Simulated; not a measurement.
Results of a calculation; reference values are marked as such.
Problem. These are the eigenvalues of the occupied orbitals of an atom or ion with whole-number occupations (Ry). Code: a radial shooting solver on a logarithmic mesh with Libxc functionals. Model: Dirac Kohn-Sham, PW91, spin-unpolarised, spherical densities, point nucleus.

1s1/2: -8977.096
2s1/2: -1691.751
2p1/2: -1631.992
2p3/2: -1318.433
3s1/2: -431.3393
3p1/2: -404.2747
3p3/2: -331.6082
3d3/2: -289.3148
3d5/2: -274.7627
4s1/2: -112.6479
4p1/2: -100.3947
4p3/2: -81.24254
4d3/2: -61.90314
4d5/2: -58.40830
4f5/2: -32.96180
4f7/2: -32.03413
5s1/2: -26.65187
5p1/2: -21.82399
5p3/2: -17.17191
5d3/2: -10.13210
5d5/2: -9.43946
6p1/2: -3.99861
6p3/2: -3.18333
5f5/2: -2.04218
5f7/2: -1.95594
7p1/2: -1.07775
7p3/2: -0.94570

Which element is it, and in what charge state? The configuration may be excited. Open shells, if any, are shared by 2j + 1.

Solution. Z = 94, plutonium, charge +2: Pu2+ in [Xe] 4f14 5d10 5f6 6p6 7p2. The list shows which subshells hold electrons but not how many an open one holds; the 1s level, -4488.5 hartree, gives Z - s = 94.7 by -(Z - s)^2/2, which with screening and relativity narrows Z to a few neighbours, and the depths of the outer levels then fix element, charge and occupations together.

The calculation behind this took 0.32 s of wall time on one thread (processor not recorded).
